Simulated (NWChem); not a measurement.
```
                       SMILES         formula  geometry optimised at
-  --------------------------  --------------  ---------------------
A  [F][Nb]([F])([F])([F])[Cl]          NbClF4          PBE0/def2-SVP
B                O[Si@H](F)NC        CH6FNOSi          PBE0/def2-SVP
C                 [OH][Sn][F]  SnHOF, singlet          PBE0/def2-SVP
D   [S]=[Mo](=[NH])([Cl])[Cl]        MoNHSCl2          PBE0/def2-SVP
```

### Question
Rank by dipole moment, lowest first, as NWChem gives it at MN15/def2-SVP; def2 core potentials past Kr. Flexible species stand in one conformer each, which need not be the lowest.

### Answer
B (0.89 D), A (1.22 D), C (1.69 D), D (2.17 D)
